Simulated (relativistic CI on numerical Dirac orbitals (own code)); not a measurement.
**Line list: Electric-dipole lines, Og49+**

Calculated at this level of theory: Dirac-Coulomb-Breit CI, separate exchange-only KLI orbitals for each configuration, model QED (radiative potential, 1s self-energy scaled to tabulated hydrogen-like ionisation energies up to Z = 110 and extrapolated), unscaled Slater integrals (own radial code, finite nucleus).

Configuration list (outside the closed core [Kr] 4d10 4f14): 5s²5p⁶5d, 5s²5p⁶5f, 5s²5p⁵5d², 5s²5p⁶5g, 5s²5p⁶6s, 5s²5p⁵5d5f, 5s5p⁶5d², 5s²5p⁵5d5g, 5s²5p⁶6p, 5s5p⁶5d5f, 5s²5p⁵5d6s, 5s²5p⁶6d, 5p⁶5d³, 5p⁵5d⁴, 5p⁵5d³5f. Double excitations out of closed p, d and f shells are left out; levels of such configurations are missing from the list, as are those of other unlisted configurations, and high levels can miss mixing partners. These lack a partner that the ground configuration has and come out too high: 5s²5p⁵5d5g, 5s²5p⁵5d6s.

```
λ vac (nm)                   Lower                    Upper   A (s⁻¹)  log gf  S velocity/length
    2.0527      5s²5p⁶5d ²D5/2 [2]  5s²5p⁵5d6s ²D°5/2 [136]  8.05e+12    0.48               0.89
    2.0632      5s²5p⁶5d ²D3/2 [1]  5s²5p⁵5d6s ²D°3/2 [121]  1.22e+13    0.49               0.90
    2.0640      5s²5p⁶5d ²D5/2 [2]  5s²5p⁵5d6s ⁴D°7/2 [135]  3.54e+12    0.26               0.90
    2.0654      5s²5p⁶5d ²D3/2 [1]  5s²5p⁵5d6s ²F°5/2 [120]  7.79e+12    0.48               0.90
    2.0761      5s²5p⁶5d ²D5/2 [2]  5s²5p⁵5d6s ²F°7/2 [133]  7.51e+12    0.59               0.91
    2.1333      5s²5p⁶5d ²D3/2 [1]   5s²5p⁵5d² ²D°3/2 [111]  2.00e+13    0.74               0.87
    2.1403      5s²5p⁶5d ²D5/2 [2]   5s²5p⁵5d² ²P°3/2 [129]  1.50e+13    0.62               0.93
    2.1438      5s²5p⁶5d ²D5/2 [2]   5s²5p⁵5d² ²F°7/2 [128]  1.34e+13    0.87               0.87
    2.1519      5s²5p⁶5d ²D5/2 [2]   5s²5p⁵5d² ²D°5/2 [127]  1.40e+13    0.77               0.86
    2.2061      5s²5p⁶5d ²D3/2 [1]    5s²5p⁵5d² ⁴G°5/2 [93]  3.89e+12    0.23               0.86
    2.4039  5s²5p⁵5d² ²H°11/2 [13]     5s5p⁶5d² ²G9/2 [183]  7.96e+12    0.84               1.03
    2.4040    5s²5p⁵5d² ⁴F°5/2 [5]     5s5p⁶5d² ⁴F5/2 [145]  4.33e+12    0.35               0.89
    2.4041    5s²5p⁵5d² ⁴D°3/2 [3]     5s5p⁶5d² ⁴F3/2 [144]  6.22e+12    0.33               0.89
    2.4090    5s²5p⁵5d² ²G°7/2 [6]     5s5p⁶5d² ⁴F5/2 [145]  9.22e+12    0.68               0.99
    2.4122   5s²5p⁵5d² ⁴F°7/2 [10]     5s5p⁶5d² ⁴F5/2 [181]  6.35e+12    0.52               0.98
    2.4141    5s²5p⁵5d² ²P°3/2 [7]     5s5p⁶5d² ⁴P1/2 [146]  1.40e+13    0.39               0.94
    2.4144    5s²5p⁵5d² ⁴G°9/2 [9]     5s5p⁶5d² ⁴F7/2 [180]  8.11e+12    0.75               1.01
    4.0368      5s²5p⁶5d ²D3/2 [1]     5s²5p⁶5f ²F°5/2 [27]  5.34e+12    0.89               0.88
    4.0475    5s²5p⁵5d² ⁴F°5/2 [5]    5s²5p⁵5d5f ⁴G7/2 [48]  2.81e+12    0.74               0.91
    4.0550    5s²5p⁵5d² ⁴D°3/2 [3]    5s²5p⁵5d5f ⁴F5/2 [45]  2.50e+12    0.57               0.89
    4.0679    5s²5p⁵5d² ²G°7/2 [6]    5s²5p⁵5d5f ²H9/2 [47]  3.77e+12    0.97               0.95
    4.0983    5s²5p⁵5d² ⁴D°1/2 [4]    5s²5p⁵5d5f ⁴F3/2 [44]  2.92e+12    0.47               0.86
    4.1082   5s²5p⁵5d² ²G°9/2 [19]   5s²5p⁵5d5f ²H11/2 [88]  2.82e+12    0.93               0.88
    4.1136  5s²5p⁵5d² ²H°11/2 [13]   5s²5p⁵5d5f ²I13/2 [79]  3.46e+12    1.09               0.91
    4.1189    5s²5p⁵5d² ²P°3/2 [7]    5s²5p⁵5d5f ²P3/2 [51]  2.45e+12    0.40               0.91
    4.1214    5s²5p⁵5d² ²P°3/2 [7]    5s²5p⁵5d5f ²D5/2 [50]  2.32e+12    0.55               0.97
    4.1242    5s²5p⁵5d² ⁴G°9/2 [9]   5s²5p⁵5d5f ⁴H11/2 [72]  2.23e+12    0.83               0.94
    4.1295   5s²5p⁵5d² ⁴P°5/2 [12]    5s²5p⁵5d5f ²G7/2 [74]  1.68e+12    0.54               0.90
    4.1391   5s²5p⁵5d² ²G°7/2 [14]    5s²5p⁵5d5f ²H9/2 [77]  2.16e+12    0.74               0.92
    4.1883    5s²5p⁵5d² ²G°7/2 [6]    5s²5p⁵5d5f ²F7/2 [43]  1.08e+12    0.36               0.96
    4.5324    5s²5p⁶5f ²F°5/2 [27]   5s²5p⁵5d5f ²G7/2 [110]  6.26e+12    1.19               0.86
    4.5325      5s²5p⁶5d ²D5/2 [2]    5s²5p⁵5d² ²D°5/2 [33]  4.29e+12    0.90               0.74
    4.5460      5s²5p⁶5d ²D3/2 [1]    5s²5p⁵5d² ²P°1/2 [22]  3.40e+12    0.32               0.83
    4.5838      5s²5p⁶5d ²D5/2 [2]     5s²5p⁶5f ²F°7/2 [32]  3.43e+12    0.94               0.85
    4.5843      5s²5p⁶5d ²D5/2 [2]    5s²5p⁵5d² ²P°3/2 [31]  3.06e+12    0.59               0.86
    4.6181   5s²5p⁵5d² ⁴F°9/2 [26]  5s²5p⁵5d5f ²H11/2 [103]  3.03e+12    1.07               0.88
    4.6284  5s²5p⁵5d² ⁴G°11/2 [23]   5s²5p⁵5d5f ⁴H13/2 [98]  3.17e+12    1.15               0.92
    4.6302      5s²5p⁶5d ²D3/2 [1]    5s²5p⁵5d² ²D°3/2 [21]  3.06e+12    0.59               0.75
    4.7264   5s²5p⁵5d² ²F°7/2 [29]   5s²5p⁵5d5f ²G9/2 [104]  1.90e+12    0.80               0.89
    4.7296      5s²5p⁶5d ²D3/2 [1]    5s²5p⁵5d² ²F°5/2 [20]  1.24e+12    0.40               0.63
    4.7363    5s²5p⁶5f ²F°7/2 [32]   5s²5p⁵5d5f ²G9/2 [115]  5.36e+12    1.26               0.86
    4.8032    5s²5p⁵5d² ⁴D°5/2 [8]    5s²5p⁵5d5f ²G7/2 [49]  1.17e+12    0.51               0.92
    4.8136    5s²5p⁵5d² ⁴G°9/2 [9]   5s²5p⁵5d5f ²H11/2 [52]  1.14e+12    0.68               0.95
    4.8183   5s²5p⁵5d² ⁴F°7/2 [10]    5s²5p⁵5d5f ⁴F9/2 [53]  1.11e+12    0.59               0.97
    4.8624  5s²5p⁵5d² ²H°11/2 [13]   5s²5p⁵5d5f ⁴I13/2 [54]  7.74e+11    0.58               0.90
```

Terms are leading LS components. Brackets give the number of a level in order of energy, since labels repeat. The list gives strong lines, with weight on those to low levels, among the lowest 200 of 1745 levels, so that lines to higher ones, which can be the strongest, are missing. Levels whose partners in the same complex of configurations lie outside the list can be far off, and so can their lines. Rates are taken at the computed energies, electric ones in the length gauge. A velocity-to-length ratio far from 1 marks an uncertain rate.

At this charge energies of transitions that change n are usually good to better than 1 %, and those within a shell (Δn = 0) to a few per cent.

LS names give the leading component of a level, which can be under half, so a name can repeat, a term be missing and a line seem to break the LS rules.

The calculation behind this took 1.7 s of wall time on one thread of Intel Xeon 6975P-C (Granite Rapids). The host was shared with other jobs.
